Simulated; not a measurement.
Ti I, configuration [Ar] 3d2 4s1 4d1 (not the ground configuration).

All-electron calculation, scalar-relativistic Kohn-Sham, BLYP, spin-polarised, spherical densities, finite nucleus; open shells are filled with parallel spins first; Fermi nuclear charge, rms radius 3.5921 fm. Program: a radial shooting solver on a logarithmic mesh with Libxc functionals.

Energy parts (eV):
part                      energy
total                 -23229.399
kinetic                23426.736
electron-nucleus      -55140.458
Hartree                 9630.955
exchange-correlation   -1146.631

Orbitals (lengths in bohr, moments of r in powers of bohr; r(90%) holds 90 % of the orbital's charge):
orbital  occ.  eigenvalue (eV)  r(90%)      <r^4>      <r>
1s up       1        -4874.705   0.124  0.0001092  0.06959
1s down     1        -4874.673   0.124  0.0001092  0.06959
2s up       1        -540.9014   0.505    0.02757   0.3252
2s down     1        -540.3249   0.505    0.02747   0.3249
2p up       3        -448.3877   0.477    0.02224   0.2900
2p down     3        -447.9313   0.477    0.02212   0.2898
3s up       1         -67.0749    1.51      2.230    1.007
3s down     1         -65.2060    1.51      2.243    1.008
3p up       3         -43.3676    1.68      3.409    1.086
3p down     3         -41.5303    1.68      3.449    1.088
3d up       2          -8.6827    2.66      23.85    1.522
3d down     0          -6.9741    2.72      26.85    1.552
4s up       1          -7.7024    4.71      212.0    3.177
4p up       0          -3.9431    6.17      623.8    4.052
4d up       1          -0.6240    14.9      20500    9.721
5s up       0          -1.3632    13.0      12400    9.058

The highest occupied level is 4d up at -0.624 eV. The configuration is held as typed, so some empty levels lie below it. The electron density at the nucleus is 8546 e/bohr^3 (large components only).

The run behind this took 0.22 s of wall time on one thread (processor not recorded).
